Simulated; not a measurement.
Values are calculated unless marked as measured or tabulated.
Species: Pu IX. Configuration: [Hg] 5f3 6p3 (the NIST ground configuration). Level of theory: scalar-relativistic Kohn-Sham, r2SCAN, spin-polarised, spherical densities, finite nucleus; open shells are filled with parallel spins first (spin-orbit coupling, left out, can overturn this in heavy ions); meta-GGA in the generalised Kohn-Sham scheme; Fermi nuclear charge, rms radius 5.8948 fm (a radial shooting solver on a logarithmic mesh with Libxc functionals).

Unscreened Slater integrals over Kohn-Sham orbitals (eV). They are taken over the spin-up orbitals.

F0(5f,5f): 22.073
F2(5f,5f): 11.349
F4(5f,5f): 7.5273
F6(5f,5f): 5.5670
F0(5f,6p): 17.998
F2(5f,6p): 8.2630
G2(5f,6p): 5.0340
G4(5f,6p): 3.8886
F0(5f,6s): 19.801
G3(5f,6s): 6.1457
F0(5f,5d): 24.898
F2(5f,5d): 12.271
F4(5f,5d): 8.0284
G1(5f,5d): 14.810
G3(5f,5d): 9.2147
G5(5f,5d): 6.6004
F0(6p,6p): 16.072
F2(6p,6p): 8.9073
F0(6p,6s): 17.091
G1(6p,6s): 10.996
F0(6p,5d): 19.203
F2(6p,5d): 6.9859
G1(6p,5d): 2.1132
G3(6p,5d): 2.0680
F0(6s,6s): 18.471
F0(6s,5d): 21.491
G2(6s,5d): 3.7981
F0(5d,5d): 29.373
F2(5d,5d): 15.604
F4(5d,5d): 10.654

Derived for the open shells (J is the average intra-shell exchange parameter used in DFT+U). 5f: F4/F2 = 0.663, F6/F2 = 0.491, J = (286 F2 + 195 F4 + 250 F6)/6435 = 0.9488 eV. 6p: J = F2/5 = 1.781 eV.

The run behind this took 0.3 s of wall time on one thread (processor not recorded).
